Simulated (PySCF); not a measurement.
Cl₂Sc (SMILES [Cl][Sc+][Cl]), charge +1, singlet, geometry from GFN2-xTB (such geometries of metal compounds can be far from the true shape) (the multiplicity is a formal guess).

PySCF was given this input:
```python
from pyscf import gto, scf, dft

mol = gto.Mole()
mol.atom = '''
    Sc    0.406218   -0.000294    0.428711
    Cl    1.195032    0.375812   -1.634605
    Cl   -1.696832   -0.375448    1.105021
'''
mol.basis = 'sto-3g'
mol.charge = 1
mol.spin = 0
mol.verbose = 4
mol.build()

mf = dft.RKS(mol)
mf.xc = 'r2scan'
mf.kernel()
mf.analyze()
```

Q: Give the HOMO energy at the level R2SCAN/STO-3G (PySCF).

A: -12.92 eV

Q: Give the number of basis functions at the level R2SCAN/STO-3G.

A: 36

Q: What is the computed total energy (R2SCAN/STO-3G)?

A: -1663.2709 Eh
